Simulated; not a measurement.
Input:

Input:
```yaml
crystal:
  periodic: [false, false, false]
  atoms:
    - {symbol: Si, position_ang: [0.97108021, -0.58087265, 0.01833942]}
    - {symbol: S, position_ang: [-0.75787112, 0.54665389, -0.01125239]}
    - {symbol: H, position_ang: [-1.46918503, -0.61424516, -0.07671353]}
basis:
  gaussian:
    orbitals: def2-TZVPD
hamiltonian:
  xc: {name: wB97M-V}
total_charge: 2
magnetization: {spin_polarized: true, initial_magnetization: 1}
```

**Question.** Predict the final energy.

**Answer.** -687.32041 Eh (wB97M-V/def2-TZVPD). The basis has 98 functions.

This state (charge 2, doublet) is run at the relaxed geometry of the species with charge 1 and multiplicity 1.
